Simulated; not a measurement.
# Molecular dynamics of Cl2GaH3

Input:

```yaml
crystal:
  periodic: [false, false, false]
  atoms:
    - { symbol: Ga, position_ang: [-0.022461, -0.364985, -0.124019] }
    - { symbol: Cl, position_ang: [-0.111455, 0.030332, 2.378153] }
    - { symbol: H, position_ang: [1.380273, 0.049769, -0.662011] }
    - { symbol: Cl, position_ang: [-1.931477, 0.221938, -0.977702] }
    - { symbol: H, position_ang: [-0.165363, -1.897017, 0.634061] }
    - { symbol: H, position_ang: [-0.173018, -1.294838, 1.589918] }
basis:
  gaussian: { orbitals: def2-SVP }
hamiltonian:
  xc: blyp
  dispersion: d4
md:
  timestep: 0.5
  n_steps: 200
  ensemble: nve
  temperature: 100.0
  initial_velocities: maxwell_boltzmann
  seed: 7766
```

Command:

```bash
$ dft run input.yaml --threads 2 --pin off --max-ram 3072MiB --backend cpu --events-out ev --progress --plain --runs-dir out
```

It starts at the highest image of a converged band, a first-order saddle point between two minima.

Output, in part (step lines, the closing report, with atoms numbered from 0):

```
md step     0: t =     0.00 fs  T =   100.0 K  F+E_penalty+E_count = -77460.08354850 eV  E_kin = 0.051704 eV  conserved = -77460.03184450 eV  (24 SCF iters)
md step     1: t =     0.50 fs  T =    99.7 K  F+E_penalty+E_count = -77460.08337135 eV  E_kin = 0.051528 eV  conserved = -77460.03184380 eV  (28 SCF iters)
md step     2: t =     1.00 fs  T =    98.7 K  F+E_penalty+E_count = -77460.08288368 eV  E_kin = 0.051042 eV  conserved = -77460.03184157 eV  (29 SCF iters)
md step     3: t =     1.50 fs  T =    97.3 K  F+E_penalty+E_count = -77460.08212175 eV  E_kin = 0.050284 eV  conserved = -77460.03183806 eV  (29 SCF iters)
md step     4: t =     2.00 fs  T =    95.4 K  F+E_penalty+E_count = -77460.08114328 eV  E_kin = 0.049310 eV  conserved = -77460.03183373 eV  (29 SCF iters)
md step     5: t =     2.50 fs  T =    93.2 K  F+E_penalty+E_count = -77460.08002160 eV  E_kin = 0.048193 eV  conserved = -77460.03182855 eV  (28 SCF iters)
md step     6: t =     3.00 fs  T =    90.9 K  F+E_penalty+E_count = -77460.07884041 eV  E_kin = 0.047017 eV  conserved = -77460.03182334 eV  (29 SCF iters)
md step     7: t =     3.50 fs  T =    88.7 K  F+E_penalty+E_count = -77460.07768500 eV  E_kin = 0.045867 eV  conserved = -77460.03181839 eV  (28 SCF iters)
[... lines left out ...]
Total energy: -77460.32194668 eV, -2846.6143270483 hartree
Atom 0 at     0.019167    -0.441984    -0.399299 Å, force     0.505294    -0.374089    -0.102301 eV/Å
Atom 1 at    -0.138400     0.119712     2.855784 Å, force     0.395684     0.250409    -0.358531 eV/Å
Atom 2 at     1.178820     0.596259    -0.125368 Å, force    -0.192780     0.071004     0.029546 eV/Å
Atom 3 at    -1.968524     0.250970    -0.946234 Å, force    -0.182775     0.129968     0.035888 eV/Å
Atom 4 at     0.259269    -2.003111    -0.652237 Å, force    -0.136540     0.229326     0.199341 eV/Å
Atom 5 at    -1.025118    -0.573648     3.476241 Å, force    -0.388883    -0.306618     0.196057 eV/Å
Dipole moment:     0.085460    -0.185452     0.491186 e Å
```

The steps, from the saved trajectory:

```json
{"time (fs)": "0.0", "T (K)": "100", "potential energy less start (eV)": "0.000", "conserved less start (meV/atom)": "0.00"}
{"time (fs)": "3.0", "T (K)": "91", "potential energy less start (eV)": "0.005", "conserved less start (meV/atom)": "0.00"}
{"time (fs)": "6.0", "T (K)": "83", "potential energy less start (eV)": "0.009", "conserved less start (meV/atom)": "0.01"}
{"time (fs)": "9.0", "T (K)": "88", "potential energy less start (eV)": "0.006", "conserved less start (meV/atom)": "0.00"}
{"time (fs)": "12.0", "T (K)": "93", "potential energy less start (eV)": "0.004", "conserved less start (meV/atom)": "0.00"}
{"time (fs)": "15.0", "T (K)": "115", "potential energy less start (eV)": "-0.008", "conserved less start (meV/atom)": "0.01"}
{"time (fs)": "18.0", "T (K)": "184", "potential energy less start (eV)": "-0.043", "conserved less start (meV/atom)": "0.00"}
{"time (fs)": "21.0", "T (K)": "246", "potential energy less start (eV)": "-0.075", "conserved less start (meV/atom)": "0.01"}
{"time (fs)": "24.0", "T (K)": "330", "potential energy less start (eV)": "-0.119", "conserved less start (meV/atom)": "0.00"}
{"time (fs)": "27.0", "T (K)": "423", "potential energy less start (eV)": "-0.167", "conserved less start (meV/atom)": "0.00"}
{"time (fs)": "30.0", "T (K)": "508", "potential energy less start (eV)": "-0.211", "conserved less start (meV/atom)": "0.00"}
{"time (fs)": "33.0", "T (K)": "572", "potential energy less start (eV)": "-0.244", "conserved less start (meV/atom)": "0.00"}
{"time (fs)": "36.0", "T (K)": "625", "potential energy less start (eV)": "-0.272", "conserved less start (meV/atom)": "-0.01"}
{"time (fs)": "39.0", "T (K)": "653", "potential energy less start (eV)": "-0.286", "conserved less start (meV/atom)": "-0.01"}
{"time (fs)": "42.0", "T (K)": "641", "potential energy less start (eV)": "-0.280", "conserved less start (meV/atom)": "-0.01"}
{"time (fs)": "45.0", "T (K)": "601", "potential energy less start (eV)": "-0.259", "conserved less start (meV/atom)": "0.00"}
{"time (fs)": "48.0", "T (K)": "565", "potential energy less start (eV)": "-0.240", "conserved less start (meV/atom)": "0.00"}
{"time (fs)": "51.0", "T (K)": "540", "potential energy less start (eV)": "-0.227", "conserved less start (meV/atom)": "0.00"}
{"time (fs)": "54.0", "T (K)": "518", "potential energy less start (eV)": "-0.216", "conserved less start (meV/atom)": "0.00"}
{"time (fs)": "57.0", "T (K)": "491", "potential energy less start (eV)": "-0.202", "conserved less start (meV/atom)": "0.00"}
{"time (fs)": "60.0", "T (K)": "491", "potential energy less start (eV)": "-0.202", "conserved less start (meV/atom)": "0.00"}
{"time (fs)": "63.0", "T (K)": "495", "potential energy less start (eV)": "-0.204", "conserved less start (meV/atom)": "0.00"}
{"time (fs)": "66.0", "T (K)": "501", "potential energy less start (eV)": "-0.207", "conserved less start (meV/atom)": "0.00"}
{"time (fs)": "69.0", "T (K)": "506", "potential energy less start (eV)": "-0.210", "conserved less start (meV/atom)": "0.00"}
{"time (fs)": "72.0", "T (K)": "518", "potential energy less start (eV)": "-0.216", "conserved less start (meV/atom)": "-0.01"}
{"time (fs)": "75.0", "T (K)": "507", "potential energy less start (eV)": "-0.210", "conserved less start (meV/atom)": "0.00"}
{"time (fs)": "78.0", "T (K)": "497", "potential energy less start (eV)": "-0.205", "conserved less start (meV/atom)": "-0.01"}
{"time (fs)": "81.0", "T (K)": "470", "potential energy less start (eV)": "-0.191", "conserved less start (meV/atom)": "0.00"}
{"time (fs)": "84.0", "T (K)": "461", "potential energy less start (eV)": "-0.187", "conserved less start (meV/atom)": "0.00"}
{"time (fs)": "87.0", "T (K)": "464", "potential energy less start (eV)": "-0.188", "conserved less start (meV/atom)": "0.01"}
{"time (fs)": "90.0", "T (K)": "488", "potential energy less start (eV)": "-0.201", "conserved less start (meV/atom)": "-0.01"}
{"time (fs)": "93.0", "T (K)": "499", "potential energy less start (eV)": "-0.206", "conserved less start (meV/atom)": "0.01"}
{"time (fs)": "96.0", "T (K)": "540", "potential energy less start (eV)": "-0.228", "conserved less start (meV/atom)": "-0.01"}
{"time (fs)": "99.0", "T (K)": "557", "potential energy less start (eV)": "-0.236", "conserved less start (meV/atom)": "0.01"}
```

All steps were run. The conserved energy stayed within 0.018 meV per atom of its start (net change 0.0088 meV per atom), so the integration is sound. The kinetic energy rose, since the run started high on the potential surface and went downhill. It ends in pieces (ClGaH2 + ClH), so much of that is their flight and rotation, not heat. A run of 0.1 ps of so small a system gives no equilibrium averages. The orbitals stay closed-shell, which can raise the energy where a bond breaks towards radicals; this wasn't checked here.

Between its relaxed ends the band would form Ga1–H5, Cl2–H6 and break Ga1–Cl2, H5–H6. These pairs go: Ga1–H5 1.72 → 1.60 Å, Cl2–H6 1.54 → 1.29 Å, Ga1–Cl2 2.53 → 3.31 Å, H5–H6 1.13 → 4.55 Å. In the last frame they stand as after the step (other bonds may differ from the relaxed reactants and products). It ends as ClGaH2 + ClH. Pairs count as bonded within 1.25 times the sum of covalent radii (0.12 Å more for H–H).

Last frame:

```xyz
6
Properties=species:S:1:pos:R:3
Ga 0.019 -0.442 -0.399
Cl -0.138 0.120 2.856
H 1.179 0.596 -0.125
Cl -1.968 0.251 -0.946
H 0.259 -2.003 -0.652
H -1.025 -0.574 3.476
```

Time of the run: 3.1 min on 2 threads of Arm Neoverse V2, on a shared host, peak memory 0.13 GiB.
